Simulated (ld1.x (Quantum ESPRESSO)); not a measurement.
Pseudopotential generation for Ac (Z = 89): TM, PBE, scalar-relativistic.

| Item | Value |
| --- | --- |
| Element | Ac (Z = 89) |
| Generator | ld1.x (Quantum ESPRESSO) 7.5 |
| Type | norm-conserving Troullier–Martins (Kleinman–Bylander form) |
| Functional | PBE |
| Relativity | scalar-relativistic |
| Frozen core | [Rn] |
| Valence charge | 3 |
| Reference configuration | 6d2 7s1 7p0 |
| Partial waves | 7s (bound): rc 3.50 bohr; 7p (bound, empty): rc 5.12 bohr; 6d (bound): rc 5.18 bohr; 5f channel at 0.2 Ry: rc 4.24 bohr |
| Local potential | all-electron potential smoothed inside 5.12 bohr (lloc = -2) |
| Core correction | a·sin(br)/r model core inside 2.80 bohr |

* Cutoffs needed: 6 Ry and 8 Ry (the cutoffs (Ry, on a coarse ladder) from which the occupation-weighted sum of valence levels, in a spherical-Bessel basis at the reference potential, stays within 10 and 1 mRy of its value at 400 Ry)
* Ghost test: no extra level below or beside the all-electron valence levels (s, p, d, f tested) (spherical-Bessel basis up to 400 Ry, 20 bohr box)
* Largest excitation error: -128 meV (all-electron minus pseudo) for 6d1 7s0 7p0, out of 7 test configurations

Time and hardware: the calculation behind this took 2.2 s of wall time on one thread (processor not recorded).
